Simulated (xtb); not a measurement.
H8Al2N2, singlet, at a GFN2-xTB geometry (such geometries of metal compounds can be far from the true shape).

Here is a job for xtb.
```
$ xtb mol.xyz --gfn 1 --json

# file mol.xyz
12

Al     1.39949262    -0.05426452    -0.08274767
Al    -1.40111395     0.05296653    -0.04945354
N      0.05337804     1.37265643     0.06906683
H      0.07660763     2.17480882    -0.56043430
H      0.07974619     1.76790285     1.01410143
H      2.23319363    -0.07263054     1.22511740
H      2.02818604    -0.09276494    -1.49292128
N     -0.05133783    -1.37102310     0.09728935
H     -0.08980404    -2.18537348    -0.51558383
H     -0.05442858    -1.74763430     1.05026356
H     -2.20249696     0.09720542     1.27784972
H     -2.06420809     0.06392672    -1.44427014
```

Problem. What does this run give for the HOMO-LUMO gap, total energy, dipole moment, partial charges in atom order?

Solution. 
```json
{
  "HOMO-LUMO gap": "6.66 eV",
  "total_energy": "-13.368146 Ha",
  "dipole_moment": "0.98 D",
  "partial_charges_in_atom_order": "Al1 0.43, Al2 0.43, N3 -0.53, H4 0.20, H5 0.20, H6 -0.15, H7 -0.14, N8 -0.53, H9 0.20, H10 0.20, H11 -0.15, H12 -0.14"
}
```
